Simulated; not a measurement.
A set of 12 reactions (ligand exchange), with CCSD(T)/CBS values in kJ/mol:

```json
{"reaction": "`O[Si](O)(S)[TeH]` + `N[AsH2]` → `N[AsH][TeH]` + `O[SiH](O)S`", "ΔE": "-3.3"}
{"reaction": "`CNC([SiH3])S` + `[OH][Al]([SH])[Cl]` → `[SiH3][O][Al]([SH])[Cl]` + `CNCS`", "ΔE": "-111.6"}
{"reaction": "`[OH][Al]([OH])[O][SiH3]` + `OB(O)O` → `OB(O)O[SiH3]` + `[OH][Al]([OH])[OH]`", "ΔE": "18.3"}
{"reaction": "`B[CH]([GeH3])Br` + `O[SiH2]S` → `O[SiH2][S][GeH3]` + `BCBr`", "ΔE": "-60.8"}
{"reaction": "`BN=C=O` + `CO[SiH2]N` → `BN[SiH2]OC` + `N=C=O`", "ΔE": "-23.1"}
{"reaction": "`[SiH3][GeH2][GaH2]` + `PP` → `P[PH][GaH2]` + `[SiH3][GeH3]`", "ΔE": "-9.7"}
{"reaction": "`C[BH][GaH2]` + `[SiH3]S` → `CBS[SiH3]` + `[GaH3]`", "ΔE": "-105.8"}
{"reaction": "`CS[SiH2]O[SiH3]` + `N[SiH](N)O` → `N[SiH](N)O[SiH3]` + `CS[SiH2]O`", "ΔE": "-0.5"}
{"reaction": "`[SiH3]O[CH2][ZnH]` + `[BH2][AlH][OH]` → `[BH2][AlH][O][SiH3]` + `O[CH2][ZnH]`", "ΔE": "-10.9"}
{"reaction": "`B/C=C/O[SiH3]` + `C1NCS1` → `[SiH3]N1CSC1` + `B/C=C/O`", "ΔE": "27.7"}
{"reaction": "`FC(I)[SiH2]Cl` + `F[Si](F)(S)Cl` → `F[Si](F)(Cl)S[SiH2]Cl` + `FCI`", "ΔE": "-75.2"}
{"reaction": "`C=[N][AlH][CH2]C` + `O[SiH3]` → `C[CH2][AlH][O][SiH3]` + `C=N`", "ΔE": "-90.6"}
```

Program: an electronic-structure code. Geometries: PBE0-D4/def2-TZVP. ΔE: electronic, gas phase. CCSD(T)/CBS adds triple-zeta CCSD(T) − MP2 to the extrapolated MP2 energy (def2 sets, frozen cores). This one scheme is used for every species. Double bonds are as drawn, so ΔE can hold a change between cis and trans. Functionals use def2-TZVPP. B3LYP here is the variant with VWN-RPA as its local correlation; programs differ in this. Elements past krypton have def2 core potentials. For As, Br, Ga, Ge, I, Te outer-core shells are correlated without core-valence functions, which leaves a few kJ/mol of doubt a bond. Scalar relativity is left out up to krypton. Each species was taken in one conformer, which may not be the lowest. Close contacts that the SMILES don't draw, and that count in the energies: Br···B 2.32 Å in `BCBr`.

(1) Give the mean, mean absolute and largest difference (level minus CCSD(T)/CBS, kJ/mol) for: r2SCAN-D4, PBE0-D4, B3LYP-D4, ωB97X-V, ωB97M-V, B2PLYP, B3LYP, HF/def2-TZVPP, MP2/def2-TZVPP, SCS-MP2/def2-TZVPP, HF/def2-QZVPP, HF/CBS(def2), MP2/CBS(def2), CCSD/CBS(def2). (Estimate.)

The largest T1 diagnostic in the set is 0.018, for `N=C=O` (customary mark 0.02).

CCSD(T)/CBS is a level of theory with its own doubt, and the functionals carry their triple-zeta basis error, so these figures describe this set and don't rank the functionals.

Answers

(1) The calculation gave: 
```tsv
level	mean	mean absolute	largest
r2SCAN-D4	-1.7	3.8	7.0
PBE0-D4	-0.7	4.1	8.4
B3LYP-D4	-0.3	3.6	9.3
ωB97X-V	0.2	1.6	3.5
ωB97M-V	0.2	2.1	5.3
B2PLYP	-0.4	3.5	-8.6
B3LYP	0.4	5.8	14.2
HF/def2-TZVPP	-1.9	10.1	-40.0
MP2/def2-TZVPP	-1.1	2.5	-11.4
SCS-MP2/def2-TZVPP	-0.8	2.4	-8.0
HF/def2-QZVPP	-2.3	10.6	-42.4
HF/CBS(def2)	-2.4	10.7	-42.8
MP2/CBS(def2)	-1.1	2.7	-8.3
CCSD/CBS(def2)	0.4	2.0	-6.2
```

Wall-clock times of runs on species here (4 to 14 atoms): PBE0-D4/def2-TZVPP single point (48 runs), 0.75 to 8 s each on 2 to 4 threads, plus one NVIDIA H100 GPU for 2 of the runs; B3LYP-D4/def2-TZVPP single point (48 runs), 0.95 s to 2.3 min each on 2 to 4 threads, plus one NVIDIA H100 GPU for 2 of the runs; B97M-V/def2-TZVPP single point (36 runs), 2.3 to 14 s each on 2 to 4 threads; MP2/def2-QZVPP single point (37 runs), 3.1 to 42 s each on 2 to 4 threads, plus one NVIDIA H100 GPU for 3 of the runs; PBE0-D4/def2-TZVP relaxation (48 runs), 2.3 s to 3.6 min each on 2 to 4 threads, plus one NVIDIA H100 GPU for 5 of the runs; PBE0-D4/def2-TZVP vibrational analysis (36 runs), 11 s to 3.5 min each on 2 to 4 threads, plus one NVIDIA H100 GPU for one of the runs. They ran on various AMD EPYC, Arm Neoverse and Intel Xeon processors (where recorded). Some hosts and some GPUs were shared, and the program was a development build.
